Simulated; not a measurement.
`C[N](C)[GaH2]` + H₂ → `[GaH3]` + `CNC` at 400 K and 1 bar (hydrogenolysis of a Ga–N bond).

Computed with an electronic-structure code on PBE0-D4/def2-TZVP structures; ΔE is electronic, products minus reactants. CBS: MP2 limit from def2 TZ/QZ plus the TZ coupled-cluster correction, frozen cores. This one scheme is used for every species. For Ga outer-core shells are correlated without core-valence functions, which leaves a few kJ/mol of doubt a bond. Scalar relativity is left out up to krypton.

```tsv
species	CCSD(T)/CBS energy (Eh)	H − E (kJ/mol)	S (J/(mol·K))
`C[N](C)[GaH2]`	-2059.55128	282.2	356.9
H₂	-1.17544	38.0	139.0
`[GaH3]`	-1925.70545	64.2	231.8
`CNC`	-135.00321	264.6	293.2
```

H − E and S are ideal-gas, rigid-rotor, harmonic terms from PBE0-D4/def2-TZVP. For small species the MP2-based limit differs from directly extrapolated CCSD(T) by up to some mEh (0.8 for H₂); such offsets cancel only in part. 1 Eh = 2625.50 kJ/mol, R = 8.31446 J/(mol·K).

Question: By hand: ΔE, ΔH, ΔS and ΔG.

Answer: ΔE = (-1925.70545) + (-135.00321) − (-2059.55128) − (-1.17544) = 0.01806 Eh = 47.4 kJ/mol. Δ(H − E) = 64.2 + 264.6 − 282.2 − 38.0 = 8.6, so ΔH = 56.0 kJ/mol. ΔS = 231.8 + 293.2 − 356.9 − 139.0 = 29.1 J/(mol·K). ΔG = 56.0 − 400 × (29.1)/1000 = 44.4 kJ/mol.

Question: By hand: the equilibrium constant, and the temperature at which ΔG would vanish if ΔH and ΔS stayed fixed.

Answer: log₁₀ K = −ΔG/(RT ln 10) = -5.8. ΔG = 0 at ΔH/ΔS = 1924 K.

ΔH outweighs TΔS. A doubt of 5 kJ/mol in ΔE shifts log₁₀ K by 0.7 here. These are equilibria of isolated gas molecules and say nothing of rates. Largest T1 diagnostic: 0.015 (customary marks: 0.02 for closed shells, 0.045 for open ones).

Wall times of runs on species here (2 to 12 atoms): PBE0-D4/def2-TZVP relaxation (4 runs), 0.15 to 25 s each; PBE0-D4/def2-TZVP vibrational analysis (4 runs), 0.15 s to 2.8 min each. They ran on 2 to 4 threads of Arm Neoverse V1 (where recorded). Some hosts were shared with other jobs. The program was a development build.
